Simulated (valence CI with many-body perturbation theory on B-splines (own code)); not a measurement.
# Forbidden lines of Bh100+

Computed by relativistic CI+MBPT: five valence electrons over a frozen Dirac-Fock core [He], radial functions for each j: 9 s, 9 p, 8 d, 6 f, 3 g, 1 h, with the one-electron correlation potential Σ1 (screened to all orders), the two-electron term Σ2, the three-electron term Σ3, Breit, model QED; selected single and double excitations, second order for the rest (own B-spline code, finite nucleus).

The last digits are not significant, and no measured levels were compared; by estimate large intervals hold to a few tenths of a per cent, small ones and those within an open d or f shell to about a per cent. Among the levels kept, up to 1500 cm⁻¹ of a level comes from second order outside the variational space, and about a tenth of that is noise between levels of different J, which matters for small intervals.

Lines 1 to 50 of 79 in falling wavelength, among levels below 30240 eV, chosen from the decays that carry over 1 % of a level's rate. Wavelengths and rates use the calculated energies. Electric multipoles are in the length gauge, E1 and E2 with the static RPA response of the core. Weak lines are less certain than strong ones. Lines between different terms over intervals too small for the method are left out, as are lines whose strength nearly cancels.

Levels are named by their leading jj configuration (3d3/2^4 stands for four electrons in 3d with j = 3/2), which in mixed levels can hold well under half, so a name can repeat and another be missing. Letters in brackets count levels of one name in rising energy.

```csv
λ vac (Å),Upper,Lower,Type,A (s⁻¹),Branch %
3.632,(2s^2 2p1/2 2p3/2 3d5/2) J=9/2,(2s^2 2p1/2 2p3/2 3s) J=5/2,E2,4.91e+10,1.4
1.437,(2s^2 2p1/2 2p3/2^2) J=3/2,(2s^2 2p1/2^2 2p3/2) J=3/2,M1,5.08e+12,99.0
1.435,(2s^2 2p1/2 2p3/2^2) J=5/2,(2s^2 2p1/2^2 2p3/2) J=3/2,M1,8.39e+11,83.0
1.435,(2s^2 2p1/2 2p3/2^2) J=5/2,(2s^2 2p1/2^2 2p3/2) J=3/2,E2,1.71e+11,17.0
1.432,(2s^2 2p1/2 2p3/2 3p3/2) J=5/2 [a],(2s^2 2p1/2^2 3p3/2) J=3/2,M1,3.18e+12,3.1
1.431,(2s^2 2p1/2 2p3/2 3p3/2) J=1/2 [a],(2s^2 2p1/2^2 3p3/2) J=3/2,M1,2.37e+12,2.3
1.430,(2s^2 2p1/2 2p3/2 3p3/2) J=3/2 [a],(2s^2 2p1/2^2 3p3/2) J=3/2,M1,1.28e+12,1.2
1.430,(2s^2 2p1/2 2p3/2 3d5/2) J=7/2 [a],(2s^2 2p1/2^2 3d5/2) J=5/2,M1,3.06e+12,3.4
1.430,(2s^2 2p1/2 2p3/2 3p1/2) J=1/2,(2s^2 2p1/2^2 3p1/2) J=1/2,M1,3.43e+12,17.2
1.430,(2s^2 2p1/2 2p3/2 3p1/2) J=3/2 [a],(2s^2 2p1/2^2 3p1/2) J=1/2,M1,2.34e+12,11.0
1.429,(2s^2 2p1/2 2p3/2 3d5/2) J=9/2,(2s^2 2p1/2^2 3d5/2) J=5/2,E2,9.44e+10,2.6
1.428,(2s^2 2p3/2^3) J=3/2,(2s^2 2p1/2 2p3/2^2) J=1/2,M1,1.28e+12,8.8
1.423,(2s^2 2p1/2 2p3/2 3p3/2) J=3/2 [b],(2s^2 2p1/2^2 3p3/2) J=3/2,M1,2.17e+12,2.1
1.417,(2s^2 2p1/2 2p3/2^2) J=1/2,(2s^2 2p1/2^2 2p3/2) J=3/2,M1,2.61e+12,95.3
1.417,(2s^2 2p1/2 2p3/2^2) J=1/2,(2s^2 2p1/2^2 2p3/2) J=3/2,E2,1.30e+11,4.7
1.412,(2s^2 2p1/2 2p3/2 3p1/2) J=3/2 [b],(2s^2 2p1/2^2 3p1/2) J=1/2,M1,1.12e+12,2.7
1.411,(2s^2 2p3/2^3) J=3/2,(2s^2 2p1/2 2p3/2^2) J=5/2,M1,1.33e+12,9.2
1.411,(2s^2 2p3/2^3) J=3/2,(2s^2 2p1/2 2p3/2^2) J=5/2,E2,2.78e+11,1.9
1.409,(2s^2 2p3/2^3) J=3/2,(2s^2 2p1/2 2p3/2^2) J=3/2,M1,5.26e+12,36.2
0.6976,(2s^2 2p1/2 2p3/2 3p1/2) J=1/2,(2s^2 2p1/2 2p3/2^2) J=1/2,M1,1.02e+12,5.1
0.6975,(2s^2 2p1/2 2p3/2 3p1/2) J=3/2 [a],(2s^2 2p1/2 2p3/2^2) J=1/2,E2,1.90e+12,8.9
0.6975,(2s^2 2p1/2 2p3/2 3p1/2) J=3/2 [a],(2s^2 2p1/2 2p3/2^2) J=1/2,M1,5.84e+11,2.7
0.6972,(2s^2 2p1/2 2p3/2 3p1/2) J=5/2,(2s^2 2p1/2 2p3/2^2) J=1/2,E2,4.40e+12,19.2
0.6945,(2s^2 2p1/2^2 3p1/2) J=1/2,(2s^2 2p1/2^2 2p3/2) J=3/2,E2,2.25e+13,87.7
0.6945,(2s^2 2p1/2^2 3p1/2) J=1/2,(2s^2 2p1/2^2 2p3/2) J=3/2,M1,3.08e+12,12.0
0.6935,(2s^2 2p1/2 2p3/2 3p1/2) J=1/2,(2s^2 2p1/2 2p3/2^2) J=5/2,E2,4.56e+12,22.9
0.6934,(2s^2 2p1/2 2p3/2 3p1/2) J=3/2 [a],(2s^2 2p1/2 2p3/2^2) J=5/2,M1,2.00e+12,9.4
0.6934,(2s^2 2p1/2 2p3/2 3p1/2) J=3/2 [a],(2s^2 2p1/2 2p3/2^2) J=5/2,E2,4.79e+11,2.2
0.6932,(2s^2 2p1/2 2p3/2 3p1/2) J=3/2 [b],(2s^2 2p1/2 2p3/2^2) J=1/2,E2,2.50e+12,6.0
0.6932,(2s^2 2p1/2 2p3/2 3p1/2) J=3/2 [b],(2s^2 2p1/2 2p3/2^2) J=1/2,M1,4.30e+11,1.0
0.6931,(2s^2 2p1/2 2p3/2 3p1/2) J=5/2,(2s^2 2p1/2 2p3/2^2) J=5/2,E2,1.27e+13,55.3
0.6931,(2s^2 2p1/2 2p3/2 3p1/2) J=5/2,(2s^2 2p1/2 2p3/2^2) J=5/2,M1,1.46e+12,6.4
0.6929,(2s^2 2p1/2 2p3/2 3p1/2) J=1/2,(2s^2 2p1/2 2p3/2^2) J=3/2,E2,6.84e+12,34.4
0.6929,(2s^2 2p1/2 2p3/2 3p1/2) J=1/2,(2s^2 2p1/2 2p3/2^2) J=3/2,M1,2.62e+12,13.1
0.6928,(2s^2 2p1/2 2p3/2 3p1/2) J=3/2 [a],(2s^2 2p1/2 2p3/2^2) J=3/2,E2,1.29e+13,60.3
0.6926,(2s^2 2p1/2 2p3/2 3p1/2) J=5/2,(2s^2 2p1/2 2p3/2^2) J=3/2,E2,3.18e+12,13.8
0.6891,(2s^2 2p1/2 2p3/2 3p1/2) J=3/2 [b],(2s^2 2p1/2 2p3/2^2) J=5/2,E2,1.23e+13,29.3
0.6891,(2s^2 2p1/2 2p3/2 3p1/2) J=3/2 [b],(2s^2 2p1/2 2p3/2^2) J=5/2,M1,4.89e+11,1.2
0.6886,(2s^2 2p1/2 2p3/2 3p1/2) J=3/2 [b],(2s^2 2p1/2 2p3/2^2) J=3/2,E2,1.68e+12,4.0
0.6886,(2s^2 2p1/2 2p3/2 3p1/2) J=3/2 [b],(2s^2 2p1/2 2p3/2^2) J=3/2,M1,1.47e+12,3.5
0.6141,(2s 2p1/2^2 2p3/2 3p3/2) J=7/2,(2s 2p1/2^2 2p3/2^2) J=3/2,E2,9.95e+11,1.0
0.6084,(2s^2 2p1/2 2p3/2 3p3/2) J=3/2 [b],(2s^2 2p1/2 2p3/2^2) J=1/2,E2,5.27e+12,5.2
0.6084,(2s 2p1/2^2 2p3/2 3p3/2) J=7/2,(2s 2p1/2^2 2p3/2^2) J=5/2,E2,9.41e+12,9.6
0.6083,(2s^2 2p1/2 2p3/2 3p3/2) J=5/2 [b],(2s^2 2p1/2 2p3/2^2) J=1/2,E2,5.35e+12,5.0
0.6075,(2s^2 2p1/2^2 3p3/2) J=3/2,(2s^2 2p1/2^2 2p3/2) J=3/2,E2,1.34e+13,13.4
0.6069,(2s^2 2p1/2 2p3/2 3p3/2) J=5/2 [a],(2s^2 2p1/2 2p3/2^2) J=5/2,E2,2.12e+12,2.1
0.6068,(2s^2 2p1/2 2p3/2 3p3/2) J=1/2 [a],(2s^2 2p1/2 2p3/2^2) J=5/2,E2,3.21e+12,3.1
0.6067,(2s^2 2p1/2 2p3/2 3p3/2) J=3/2 [a],(2s^2 2p1/2 2p3/2^2) J=5/2,E2,7.33e+12,6.8
0.6067,(2s^2 2p1/2 2p3/2 3p3/2) J=7/2,(2s^2 2p1/2 2p3/2^2) J=5/2,E2,9.64e+12,9.0
0.6065,(2s 2p1/2^2 2p3/2 3p3/2) J=1/2 [a],(2s 2p1/2^2 2p3/2^2) J=5/2,E2,1.55e+13,1.0
```

The calculation behind this took 4.7 min on one thread of Intel Xeon Platinum 8259CL (Skylake/Cascade Lake). The host was shared with other jobs, which can slow a run.
